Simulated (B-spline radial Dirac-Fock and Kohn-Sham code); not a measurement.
**Pu⁸⁷⁺: scattering cross sections and density moments**

System: plutonium as Pu⁸⁷⁺ in the configuration [He] 2s2 2p3.

Level of theory: Dirac-Fock orbitals of the configuration average with a finite nucleus; a radial B-spline solver.

| Quantity | Value |
| --- | --- |
| Sum of ⟨r⟩ | 0.2813 bohr |
| Sum of ⟨r²⟩ | 0.01641 bohr² |
| Sum of ⟨1/r⟩ | 402.76 per bohr |
| Langevin diamagnetic susceptibility | -0.0130 × 10⁻⁶ cm³/mol |
| Lamb shielding (α²/3)Σ⟨1/r⟩ | 7149 ppm |

Coherent scattering is the Thomson cross section weighted by f₀², without anomalous dispersion; incoherent scattering is Klein-Nishina weighted by S. The Lamb formula is the non-relativistic shielding expression. Electron correlation is left out. A dash stands where the photon energy is too low for the approximation behind that column; near and below the binding energies the other columns are rough too.

```tsv
hν (keV)	coherent (b)	incoherent (b)	incoherent per electron (b)
1	32.59	–	–
2	32.58	–	–
8.0478	32.36	–	–
20	31.19	–	–
100	14.98	–	–
200	6.279	1.719	0.246
500	1.597	1.670	0.239
1000	0.4724	1.358	0.194
```

Incoherent scattering overtakes coherent scattering between 200 and 500 keV.

Values without a named source are computed, but for edge energies of neutral atoms, which are taken from tables.
